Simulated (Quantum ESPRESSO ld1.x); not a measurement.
The numbers below are computed, except where a source is named.
The radon ion Rn12+, configuration [Xe] 4f14 5d4 6s2 (not the ground configuration). Code: ld1.x of Quantum ESPRESSO 7.5. Model: scalar-relativistic Kohn-Sham, LDA (Slater exchange, VWN5 correlation), spin-polarised, spherical densities, point nucleus; open shells are filled with parallel spins first.

Normalised radial functions P(r) = r R(r), r in bohr:

r	5s up	5s down	6s up
0.000674	0.0903	0.0908	0.0501
0.0008989	0.1104	0.1110	0.0612
0.001199	0.1338	0.1345	0.0742
0.001586	0.1596	0.1605	0.0885
0.002116	0.1885	0.1895	0.1045
0.002822	0.2179	0.2190	0.1208
0.003764	0.2443	0.2456	0.1354
0.00502	0.2620	0.2634	0.1452
0.006642	0.2627	0.2641	0.1455
0.008859	0.2352	0.2364	0.1303
0.01182	0.1667	0.1675	0.0922
0.01576	0.0486	0.0489	0.0267
0.02102	-0.1137	-0.1143	-0.0633
0.02781	-0.2821	-0.2836	-0.1566
0.03709	-0.3960	-0.3980	-0.2193
0.04947	-0.3517	-0.3535	-0.1938
0.06598	-0.0857	-0.0860	-0.0451
0.08801	0.3198	0.3215	0.1797
0.1164	0.5700	0.5729	0.3143
0.1553	0.3464	0.3480	0.1809
0.2071	-0.3302	-0.3323	-0.1991
0.2763	-0.8152	-0.8193	-0.4413
0.3685	-0.4208	-0.4213	-0.1572
0.4915	0.6415	0.6472	0.4423
0.6503	1.3650	1.3694	0.6124
0.8673	1.2166	1.2126	-0.0160
1.157	0.5906	0.5863	-0.8511
1.543	0.1524	0.1521	-1.0080
2.058	0.0183	0.0186	-0.5355
2.723	0.0009	0.0009	-0.1372
3.632	0.0000	0.0000	-0.0136
4.844	0.0000	0.0000	-0.0004

5s up: eigenvalue -412.19 eV, 4 radial nodes at r = 0.0173, 0.0704, 0.182, 0.416 bohr, <r> = 0.749 bohr, 90 % of the charge inside 1.06 bohr. 5s down: eigenvalue -408.46 eV, 4 radial nodes at r = 0.0173, 0.0704, 0.182, 0.416 bohr, <r> = 0.748 bohr, 90 % of the charge inside 1.05 bohr. 6s up: eigenvalue -187.13 eV, 5 radial nodes at r = 0.0173, 0.0701, 0.180, 0.398, 0.863 bohr, <r> = 1.43 bohr, 90 % of the charge inside 1.98 bohr.

The calculation behind this took 1.3 s (wall time) on one thread (processor not recorded).
